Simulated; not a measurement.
Reactions of CH$_{6}$OSSi (`OC[SiH2]S`).

Program: an electronic-structure code. Geometries: PBE0-D4/def2-TZVP. ΔE: electronic, gas phase. CBS: MP2 limit from def2 TZ/QZ plus the TZ coupled-cluster correction, frozen cores. This one scheme is used for every species. Double bonds are as drawn, so ΔE can hold a change between cis and trans. Functionals use def2-TZVPP. For Br, Se outer-core shells are correlated without core-valence functions, which leaves a few kJ/mol of doubt a bond. Scalar relativity is left out up to krypton. One conformer a species, not always the lowest.

```json
{"reaction": "`OC[SiH2]S` + `ClCC1=C[SiH2]1` → `OC[SiH2]CCl` + `SC1=C[SiH2]1`", "CCSD(T)/CBS(def2) (kJ/mol)": "64"}
{"reaction": "`OC[SiH2]S` + `[NH2][AlH2]` → `[NH2][AlH][SiH2]S` + CH₃OH", "CCSD(T)/CBS(def2) (kJ/mol)": "-16"}
{"reaction": "`OC[SiH2]S` + `O[SiH2]/C=C/[SiH3]` → `OC[SiH2][SiH2]O` + `[SiH3]/C=C\\S`", "CCSD(T)/CBS(def2) (kJ/mol)": "116"}
{"reaction": "`OC[SiH2]S` + NH₃ → `N[SiH2]CO` + H₂S", "CCSD(T)/CBS(def2) (kJ/mol)": "?"}
{"reaction": "`OC[SiH2]S` + `C=N` → `C=N[SiH2]S` + CH₃OH", "CCSD(T)/CBS(def2) (kJ/mol)": "-51"}
{"reaction": "`OC[SiH2]S` + `[SiH3]N[SiH2]Br` → `OC[SiH2]Br` + `[SiH3]N[SiH2]S`", "CCSD(T)/CBS(def2) (kJ/mol)": "?"}
{"reaction": "`OC[SiH2]S` + `NB(Cl)O[SiH3]` → `[SiH3]O[SiH2]S` + `NB(Cl)CO`", "CCSD(T)/CBS(def2) (kJ/mol)": "?"}
{"reaction": "`OC[SiH2]S` + `O[SiH2]O[SiH](F)F` → `F[SiH](F)O[SiH2]S` + `OC[SiH2]O`", "CCSD(T)/CBS(def2) (kJ/mol)": "19"}
{"reaction": "`OC[SiH2]S` + H₂Se → `S[SiH2]C[SeH]` + H₂O", "CCSD(T)/CBS(def2) (kJ/mol)": "-66"}
{"reaction": "`OC[SiH2]S` + `BO` → `BO[SiH2]S` + CH₃OH", "CCSD(T)/CBS(def2) (kJ/mol)": "-102"}
```

Question: Fill in the missing values. (Estimate.)

Answer: Computed: `OC[SiH2]S` + NH₃ → `N[SiH2]CO` + H₂S: +12.1 kJ/mol; `OC[SiH2]S` + `[SiH3]N[SiH2]Br` → `OC[SiH2]Br` + `[SiH3]N[SiH2]S`: +1.5 kJ/mol; `OC[SiH2]S` + `NB(Cl)O[SiH3]` → `[SiH3]O[SiH2]S` + `NB(Cl)CO`: -23.0 kJ/mol.

Largest T1 diagnostic: 0.014, for `BO`.

Wall-clock times of runs on species here (3 to 13 atoms): PBE0-D4/def2-TZVPP single point (29 runs), 0.2 to 6 s each on 2 to 4 threads; PBE0-D4/def2-TZVP relaxation (29 runs), 0.6 to 96 s each on 2 to 4 threads, plus one NVIDIA H100 GPU for one of the runs; CCSD(T)/def2-TZVPP single point (29 runs), 0.3 s to 7.9 min each on 2 to 4 threads, plus one NVIDIA H100 GPU for one of the runs; PBE0-D4/def2-TZVP vibrational analysis (24 runs), 0.8 s to 4.1 min each on 2 to 4 threads. They ran on various AMD EPYC, Arm Neoverse and Intel Xeon processors (where recorded). Some hosts and some GPUs were shared with other jobs. The program was a development build.
